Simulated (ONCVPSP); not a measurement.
**Pseudopotential generation for La (Z = 57): ONCV, LDA (Perdew-Zunger), scalar-relativistic.**

Input for ONCVPSP 4.0.1:

```
# ATOM AND REFERENCE CONFIGURATION
# atsym  z   nc   nv     iexc    psfile
  La 57.00    9    4        3      upf
#
#   n    l    f
    1    0    2.00
    2    0    2.00
    2    1    6.00
    3    0    2.00
    3    1    6.00
    3    2   10.00
    4    0    2.00
    4    1    6.00
    4    2   10.00
    5    0    2.00
    5    1    6.00
    5    2    1.00
    6    0    0.50
#
# PSEUDOPOTENTIAL AND OPTIMIZATION
# lmax
    3
#
#   l,   rc,      ep,       ncon, nbas, qcut
    0    2.00    0.00    4    8    5.30
    1    2.10    0.00    4    7    3.20
    2    3.20    0.00    5   10    5.10
    3    3.40    0.34    4    9    3.70
#
# LOCAL POTENTIAL
# lloc, lpopt,  rc(5),   dvloc0
    4    5    1.80    0.00
#
# VANDERBILT-KLEINMAN-BYLANDER PROJECTORs
# l, nproj, debl
    0    3    3.70
    1    2    1.80
    2    2    3.60
    3    2    2.80
#
# MODEL CORE CHARGE
# icmod, fcfact, rcfact
    3    1.75    1.40
#
# LOG DERIVATIVE ANALYSIS
# epsh1, epsh2, depsh
   -3.00    5.00    0.02
#
# OUTPUT GRID
# rlmax, drl
    6.00    0.01
#
# TEST CONFIGURATIONS
# ncnf
    4
# nvcnf
#   n    l    f
    4
    5    0    2.00
    5    1    6.00
    5    2    1.00
    6    0    2.00
#
    4
    5    0    2.00
    5    1    6.00
    5    2    1.00
    6    0    1.00
#
    4
    5    0    2.00
    5    1    6.00
    5    2    1.00
    6    0    0.00
#
    5
    5    0    2.00
    5    1    6.00
    5    2    1.00
    6    0    0.00
    4    3    1.00
#
```

Command:

```bash
oncvpsp.x < La.dat > La.out
```

The program printed (shortened: citation, most of the input echo, consistency checks and plot data are left out):

```
ONCVPSP  (Optimized Norm-Conservinng Vanderbilt PSeudopotential)
scalar-relativistic version 4.0.1

#   n    l    f        energy (Ha)
    1    0    2.00    -1.4229906E+03
    2    0    2.00    -2.2685388E+02
    2    1    6.00    -2.0345819E+02
    3    0    2.00    -4.8773750E+01
    3    1    6.00    -4.1302228E+01
    3    2   10.00    -3.0538695E+01
    4    0    2.00    -1.0108642E+01
    4    1    6.00    -7.6765939E+00
    4    2   10.00    -4.1565936E+00
    5    0    2.00    -1.7736400E+00
    5    1    6.00    -1.1618635E+00
    5    2    1.00    -4.3048090E-01
    6    0    0.50    -4.0994278E-01

Reference configufation results
  iterations    26
  all-electron total energy (Ha)   -8.48646613D+03

Begin loop to  construct optimized pseudo wave functions
and semi-local pseudopoentials for all angular momenta

   Wellstate for l =  0  n =  8
     eigenvalue =   3.2901
     asymptotic potential =   3.7901
     half-point radius =  3.4967

Calculating optimized projector #   1

 for l=   0

    Fraction of norm inside rc  0.824788
    Optimizing pswf for qcut=   5.30 a_B^-1,  ecut=  14.04 Ha
    Residual kinetic energy error=  5.12D-05 Ha

    Energy error per electron        Cutoff
         Ha          eV             Ha
         0.01000     0.27211        8.81
         0.00100     0.02721       11.25
         0.00010     0.00272       13.79
         0.00001     0.00027       37.16

Calculating optimized projector #   2

 for l=   0

    Fraction of norm inside rc  0.065333
    Optimizing pswf for qcut=   5.30 a_B^-1,  ecut=  14.04 Ha
    Residual kinetic energy error=  2.74D-05 Ha

    Energy error per electron        Cutoff
         Ha          eV             Ha
         0.01000     0.27211        7.48
         0.00100     0.02721       10.55
         0.00010     0.00272       12.95
         0.00001     0.00027       18.56

Calculating optimized projector #   3

 for l=   0

    Fraction of norm inside rc  0.089207
    Optimizing pswf for qcut=   5.30 a_B^-1,  ecut=  14.04 Ha
    Residual kinetic energy error=  5.36D-04 Ha

    Energy error per electron        Cutoff
         Ha          eV             Ha
         0.01000     0.27211       10.84
         0.00100     0.02721       13.44
         0.00010     0.00272       23.10
         0.00001     0.00027       41.06

   Wellstate for l =  1  n =  7
     eigenvalue =   0.6381
     asymptotic potential =   1.1381
     half-point radius =  4.8890

Calculating optimized projector #   1

 for l=   1

    Fraction of norm inside rc  0.727012
    Optimizing pswf for qcut=   3.20 a_B^-1,  ecut=   5.13 Ha
    Residual kinetic energy error=  3.73D-03 Ha

    Energy error per electron        Cutoff
         Ha          eV             Ha
         0.01000     0.27211        3.79
         0.00100     0.02721       23.19
         0.00010     0.00272       32.61
         0.00001     0.00027       42.11

Calculating optimized projector #   2

 for l=   1

    Fraction of norm inside rc  0.074095
    Optimizing pswf for qcut=   3.20 a_B^-1,  ecut=   5.13 Ha
    Residual kinetic energy error=  3.01D-03 Ha

    Energy error per electron        Cutoff
         Ha          eV             Ha
         0.01000     0.27211        3.95
         0.00100     0.02721        9.49
         0.00010     0.00272       28.93
         0.00001     0.00027       38.13

   Wellstate for l =  2  n =  9
     eigenvalue =   3.1695
     asymptotic potential =   3.6695
     half-point radius =  5.3431

Calculating optimized projector #   1

 for l=   2

    Fraction of norm inside rc  0.733708
    Optimizing pswf for qcut=   5.10 a_B^-1,  ecut=  13.02 Ha
    Residual kinetic energy error=  1.02D-08 Ha

    Energy error per electron        Cutoff
         Ha          eV             Ha
         0.01000     0.27211        4.41
         0.00100     0.02721        6.16
         0.00010     0.00272        7.68
         0.00001     0.00027        8.91

Calculating optimized projector #   2

 for l=   2

    Fraction of norm inside rc  0.144439
    Optimizing pswf for qcut=   5.10 a_B^-1,  ecut=  13.02 Ha
    Residual kinetic energy error=  3.20D-06 Ha

    Energy error per electron        Cutoff
         Ha          eV             Ha
         0.01000     0.27211        7.11
         0.00100     0.02721        9.58
         0.00010     0.00272       11.13
         0.00001     0.00027       12.41

WARNING wellstate: localized bound state found for n= 4 l= 3
WARNING this state with energy -0.50708095
WARNING will be used for the first projector

   Wellstate for l =  3  n =  8
     eigenvalue =   2.2929
     asymptotic potential =   2.7929
     half-point radius =  5.7196

Calculating optimized projector #   1

 for l=   3

    Fraction of norm inside rc  0.990520
    Optimizing pswf for qcut=   3.70 a_B^-1,  ecut=   6.84 Ha
    Residual kinetic energy error=  1.04D-02 Ha

    Energy error per electron        Cutoff
         Ha          eV             Ha
         0.01000     0.27211        7.49
         0.00100     0.02721       26.50
         0.00010     0.00272       31.76
         0.00001     0.00027       47.94

Calculating optimized projector #   2

 for l=   3

    Fraction of norm inside rc  0.235489
    Optimizing pswf for qcut=   3.70 a_B^-1,  ecut=   6.84 Ha
    Residual kinetic energy error=  6.37D-02 Ha

    Energy error per electron        Cutoff
         Ha          eV             Ha
         0.01000     0.27211       25.77
         0.00100     0.02721       37.66
         0.00010     0.00272       47.46
         0.00001     0.00027       71.72

Construct Vanderbilt / Kleinmman-Bylander projectors

B matrix Hermiticity error, ll=   0
   1   2    1.1552E-04
   1   3    4.2258E-04
   2   3   -1.4269E-04

  Orthonormal projector coefficients  9.8934E+00  1.6368E+00  2.3772E-01

B matrix Hermiticity error, ll=   1
   1   2   -1.4287E-04

  Orthonormal projector coefficients  4.9369E+00  1.3386E+00

B matrix Hermiticity error, ll=   2
   1   2   -1.1518E-04

  Orthonormal projector coefficients  2.7359E+00  4.5129E-01

B matrix Hermiticity error, ll=   3
   1   2   -2.2893E-04

  Orthonormal projector coefficients  3.9597E+00 -1.7261E+00

Model core correction analysis
  based on d2Exc/dn_idn_j

d2excae - all-electron derivatives

   -2.346195D-02   -2.095360D-02   -1.087195D-02   -3.018654D-03
   -2.095382D-02   -2.098446D-02   -1.439688D-02   -5.068634D-03
   -1.087106D-02   -1.439546D-02   -2.069935D-02   -1.977790D-02
   -3.017946D-03   -5.065223D-03   -1.973346D-02   -3.983175D-02

d2excps - pseudofunction derivatives with no core correction

   -3.338032D-02   -2.750979D-02   -1.314554D-02   -4.324404D-03
   -2.750988D-02   -2.517117D-02   -1.581817D-02   -5.971311D-03
   -1.314455D-02   -1.581687D-02   -2.124260D-02   -2.003254D-02
   -4.324111D-03   -5.968201D-03   -1.998823D-02   -4.002158D-02

rms 2nd derivative error    3.722807E-03

rmatch, rhocmatch    1.2148    3.2576

Teter function model core charge with specified parameters

d2excps - pseudofunction derivatives with core correction

   -2.845621D-02   -2.401388D-02   -1.221652D-02   -3.707066D-03
   -2.401372D-02   -2.260999D-02   -1.511108D-02   -5.543328D-03
   -1.221641D-02   -1.511047D-02   -2.098544D-02   -1.993785D-02
   -3.706365D-03   -5.539918D-03   -1.989336D-02   -3.993081D-02

rms 2nd derivative error    1.811314E-03

Pseudoatom total energy  -31.453164

Diagnostic tests using Vanderbilt-Kleinman-Bylander pseudopotentials
  1 or more projectors used as specified by nproj input data

   l    rcore       rmatch      e in        delta e   norm test  slope test

   0   2.0078413   2.0688037  -1.7736400  -0.0000020   1.0001083   1.0001151
   0   2.0078413   2.0688037  -0.4099428   0.0000031   1.0000415   1.0000388
   0   2.0078413   2.0688037   3.2900572   0.0000787   1.0003542   1.0003542

   1   2.1062660   2.1702168  -1.1618635  -0.0000035   1.0000738   1.0000849
   1   2.1062660   2.1702168   0.6381365   0.0000112   1.0002641   1.0002641

   2   3.2016354   3.2988440  -0.4304809  -0.0000003   1.0000137   1.0000182
   2   3.2016354   3.2988440   3.1695191   0.0000373   1.0000768   1.0000768

   3   3.4193980   3.5232184  -0.5070809  -0.0000001   0.9992143   0.9992178
run_diag: lschvkbbe ERROR   2   6   3  60  2.29291906E+00  2.57221097E+00
   3   3.4193980   3.5232184   2.2929191   0.2792919   2.5108847   0.7054927

 Testing for bound ghosts
   n   l    E NL Schr. Eq   E Basis Diag.   E Cutoff

   1   0       -1.773642       -1.773639     86.70
   2   0       -0.409940       -0.367018     86.70

   2   1       -1.161867       -1.161828     50.18

   3   2       -0.430481       -0.430434     54.10

   4   3       -0.507081       -0.507050     42.39

 Testing for highly-localized positive-energy ghosts
       l    <radius>/rc     E Basis Diag.   E Cutoff

       0        0.205147        5.657240     86.70  WARNING - GHOST(+)

Test configuration 0

   n   l     f        eae           eps        diff
   1   0  2.0000-1422.99057903
   2   0  2.0000 -226.85388163
   2   1  6.0000 -203.45819244
   3   0  2.0000  -48.77375026
   3   1  6.0000  -41.30222768
   3   2 10.0000  -30.53869509
   4   0  2.0000  -10.10864185
   4   1  6.0000   -7.67659388
   4   2 10.0000   -4.15659356
   5   0  2.0000   -1.77364005   -1.77364207   -2.02D-06
   5   1  6.0000   -1.16186352   -1.16186704   -3.52D-06
   5   2  1.0000   -0.43048090   -0.43048121   -3.12D-07
   6   0  0.5000   -0.40994278   -0.40993967    3.11D-06

    Total energies and differences
      AE_ref= -8.48646613D+03  AE_tst= -8.48646613D+03  dif=  0.00D+00
      PS_ref= -3.14531642D+01  PS_tst= -3.14531642D+01  dif=  1.42D-14
      PSP excitation error= -1.42D-14

Test configuration 1

   n   l     f        eae           eps        diff
   1   0  2.0000-1422.64730521
   2   0  2.0000 -226.51181794
   2   1  6.0000 -203.11608430
   3   0  2.0000  -48.43170332
   3   1  6.0000  -40.96018463
   3   2 10.0000  -30.19670043
   4   0  2.0000   -9.76723414
   4   1  6.0000   -7.33530009
   4   2 10.0000   -3.81557415
   5   0  2.0000   -1.43562031   -1.43555875    6.16D-05
   5   1  6.0000   -0.82594273   -0.82588376    5.90D-05
   5   2  1.0000   -0.11788758   -0.11796193   -7.43D-05
   6   0  2.0000   -0.14030106   -0.14028916    1.19D-05

    Total energies and differences
      AE_ref= -8.48646613D+03  AE_tst= -8.48687403D+03  dif= -4.08D-01
      PS_ref= -3.14531642D+01  PS_tst= -3.18611117D+01  dif= -4.08D-01
      PSP excitation error=  4.79D-05

Test configuration 2

   n   l     f        eae           eps        diff
   1   0  2.0000-1422.86662875
   2   0  2.0000 -226.73041091
   2   1  6.0000 -203.33470520
   3   0  2.0000  -48.65031324
   3   1  6.0000  -41.17879235
   3   2 10.0000  -30.41527410
   4   0  2.0000   -9.98552582
   4   1  6.0000   -7.55353155
   4   2 10.0000   -4.03365700
   5   0  2.0000   -1.65217449   -1.65215964    1.48D-05
   5   1  6.0000   -1.04143421   -1.04141644    1.78D-05
   5   2  1.0000   -0.31936974   -0.31940489   -3.51D-05
   6   0  1.0000   -0.31616967   -0.31616266    7.02D-06

    Total energies and differences
      AE_ref= -8.48646613D+03  AE_tst= -8.48664755D+03  dif= -1.81D-01
      PS_ref= -3.14531642D+01  PS_tst= -3.16346044D+01  dif= -1.81D-01
      PSP excitation error=  2.31D-05

Test configuration 3

   n   l     f        eae           eps        diff
   1   0  2.0000-1423.12248008
   2   0  2.0000 -226.98520513
   2   1  6.0000 -203.58953427
   3   0  2.0000  -48.90502328
   3   1  6.0000  -41.43349845
   3   2 10.0000  -30.66995071
   4   0  2.0000  -10.23949720
   4   1  6.0000   -7.80738065
   4   2 10.0000   -4.28722211
   5   0  2.0000   -1.90235590   -1.90237117   -1.53D-05
   5   1  6.0000   -1.28915535   -1.28917964   -2.43D-05
   5   2  1.0000   -0.54634785   -0.54630001    4.78D-05

    Total energies and differences
      AE_ref= -8.48646613D+03  AE_tst= -8.48623772D+03  dif=  2.28D-01
      PS_ref= -3.14531642D+01  PS_tst= -3.12247178D+01  dif=  2.28D-01
      PSP excitation error= -3.15D-05

Test configuration 4

   n   l     f        eae           eps        diff
   1   0  2.0000-1422.57638626
   2   0  2.0000 -226.41555838
   2   1  6.0000 -203.02370599
   3   0  2.0000  -48.29886638
   3   1  6.0000  -40.82822534
   3   2 10.0000  -30.06815435
   4   0  2.0000   -9.65527700
   4   1  6.0000   -7.23006859
   4   2 10.0000   -3.72358336
   5   0  2.0000   -1.46818826   -1.50986438   -4.17D-02
   5   1  6.0000   -0.88574512   -0.91061710   -2.49D-02
   5   2  1.0000   -0.23197145   -0.23081240    1.16D-03
   4   3  1.0000   -0.14331161   -0.26177897   -1.18D-01

    Total energies and differences
      AE_ref= -8.48646613D+03  AE_tst= -8.48661408D+03  dif= -1.48D-01
      PS_ref= -3.14531642D+01  PS_tst= -3.16699704D+01  dif= -2.17D-01
      PSP excitation error=  6.89D-02
```

The run took about 4.9 s on one core of a shared server CPU.
